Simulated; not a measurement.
Reactions of `BCN=C=C`.

Calculated with an electronic-structure code (gas phase, PBE0-D4/def2-TZVP geometries, no zero-point term in ΔE). CBS: MP2 limit from def2 TZ/QZ plus the TZ coupled-cluster correction, frozen cores. This one scheme is used for every species. DFT in def2-TZVPP. For Ga, Ge outer-core shells are correlated without core-valence functions, which leaves a few kJ/mol of doubt a bond. Scalar relativity is left out up to krypton. Each species was taken in one conformer, which may not be the lowest.

| reaction | B2PLYP (kcal/mol) | ωB97X-V (kcal/mol) | PBE0-D4 (kcal/mol) | CCSD(T)/CBS(def2) (kcal/mol) |
| --- | --- | --- | --- | --- |
| `BCN=C=C` + `OC(F)F` → `BCOC(F)F` + `C=C=N` | 8.5 | 7.3 | 8.6 | 8.4 |
| `BCN=C=C` + `C=N` → `BN=C` + `C=C=NC` | -30.1 | -27.8 | -30.4 | -27.7 |
| `BCN=C=C` + `C=CNCF` → `BC(=C)NCF` + `C=C=NC` | -6.6 | -5.6 | -6.4 | -6.6 |
| `BCN=C=C` + `[OH][Al]([F])[SH]` → `BC[O][Al]([F])[SH]` + `C=C=N` | 8.9 | 7.6 | 8.5 | 9.4 |
| `BCN=C=C` + `C=C[NH][GeH3]` → `B[N]([GeH3])C=C` + `C=C=NC` | -34.5 | -33.4 | -33.7 | -35.7 |
| `BCN=C=C` + `[SiH3][GaH][SH]` → `B[S][GaH][SiH3]` + `C=C=NC` | -19.4 | -18.9 | -19.9 | -19.8 |
| `BCN=C=C` + `[OH][GaH][F]` → `[BH2][Ga]([OH])[F]` + `C=C=NC` | 0.5 | 0.6 | 0.7 | -0.2 |
| `BCN=C=C` + `OCO` → `BOCO` + `C=C=NC` | -34.2 | -32.9 | -32.1 | -33.0 |

Largest T1 diagnostic: 0.016, for `BN=C`.

Wall-clock times of runs on species here: PBE0-D4/def2-TZVP vibrational analysis (15 runs), 11 s to 3.8 min each. They ran on 2 to 4 threads of various AMD EPYC, Arm Neoverse and Intel Xeon processors (where recorded), plus one NVIDIA H100 GPU for one of the runs. Some shared hosts and GPUs; development build.
